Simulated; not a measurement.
Values are calculated unless marked as measured or tabulated.
Q: Coulomb parameter of the 5f shell of the plutonium ion Pu+ in the model configuration [Rn] 5f6 7s1, as a second difference U = [E(n + 0.25) + E(n - 0.25) - 2 E(n)] / (0.25)^2 with all orbitals relaxed. "Bare": the charge of the atom changes with n. "Screened": the 7s shell takes up the change at fixed total charge, which measures U(5f,5f) + U(7s,7s) - 2 U(5f,7s). Level of theory: scalar-relativistic Kohn-Sham, PBE, spin-unpolarised, spherical densities, point nucleus (a radial shooting solver on a logarithmic mesh with Libxc functionals). Estimate both.

A: U(bare) = 10.859 eV, U(screened by 7s) = 2.942 eV, against the Slater integral F0(5f,5f) = 17.841 eV with frozen orbitals.

Run times: 5 timed runs behind this needed 0.26 to 0.27 s of wall time each (median 0.26 s), on one thread (processor not recorded).
